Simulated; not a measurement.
Results of a calculation; reference values are marked as such.
These are the eigenvalues of the occupied orbitals of an atom or ion with whole-number occupations (Ry). Code: a radial shooting solver on a logarithmic mesh with Libxc functionals. Model: Dirac Kohn-Sham, PBE, spin-unpolarised, spherical densities, finite nucleus; Fermi nuclear charge, rms radius of each element as measured or else 0.836 A^(1/3) + 0.57 fm.

| orbital | eigenvalue |
|---|---|
| 1s1/2 | -7266.535 |
| 2s1/2 | -1503.921 |
| 2p1/2 | -1456.964 |
| 2p3/2 | -1264.937 |
| 3s1/2 | -528.8899 |
| 3p1/2 | -508.1114 |
| 3p3/2 | -462.8456 |
| 3d3/2 | -429.9065 |
| 3d5/2 | -420.2126 |
| 4s1/2 | -261.3976 |

Which element is it, and in what charge state? The configuration may be excited. Open shells, if any, are shared by 2j + 1.

Answer. Z = 85, astatine, charge +55: At55+ in [Ar] 3d10 4s2. The list shows which subshells hold electrons but not how many an open one holds; the 1s level, -3633.3 hartree, gives Z - s = 85.2 by -(Z - s)^2/2, which with screening and relativity narrows Z to a few neighbours, and the depths of the outer levels then fix element, charge and occupations together.

Cost: the calculation behind this took 0.09 s on one thread (processor not recorded).
